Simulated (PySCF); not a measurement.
A GIAO shielding run with PySCF 2.14 (density fitting, non-relativistic, gas phase) on `[C@H]1(SC)[C@H](C#C)CNC1=O`, C7H9NOS:

```
$ OMP_NUM_THREADS=1 python probes_run.py task.json out

{"job": {"kind": "nmr", "xc": "PBE0", "basis": "pcSseg-1"}, "charge": 0, "multiplicity": 1}
C     -1.552498     2.900890    -0.866834
C     -1.293940     1.732742    -0.873423
C     -0.967716     0.319550    -0.851224
C     -1.881778    -0.447430     0.126250
N     -1.131686    -0.421945     1.356709
C      0.172905    -0.114771     1.226589
O      0.989396    -0.067069     2.117915
C      0.427270     0.110755    -0.255338
S      1.175303    -1.436586    -0.911682
C      2.809338    -1.308793    -0.143747
H     -1.785632     3.923543    -0.875250
H     -1.033607    -0.084414    -1.864765
H     -2.035888    -1.477632    -0.218186
H     -2.852216     0.040255     0.246703
H     -1.530182    -0.702089     2.237285
H      1.122068     0.926433    -0.454622
H      3.366263    -0.502887    -0.615183
H      2.684145    -1.123483     0.919363
H      3.308653    -2.257817    -0.308021
```

Hardware: 1 thread of an Arm Neoverse V1, shared host. The job also computes population analyses, field gradients, ring-centre shieldings.

Q: How large is the calculation?

A: 82 electrons, 222 basis functions and 1165 auxiliary functions.

Q: How long does it take, and how much memory does it need?

A: 57 s of wall time, with 16 SCF cycles and 5 response iterations; peak memory 1 GiB. Times on a shared host scatter by some tens of per cent.
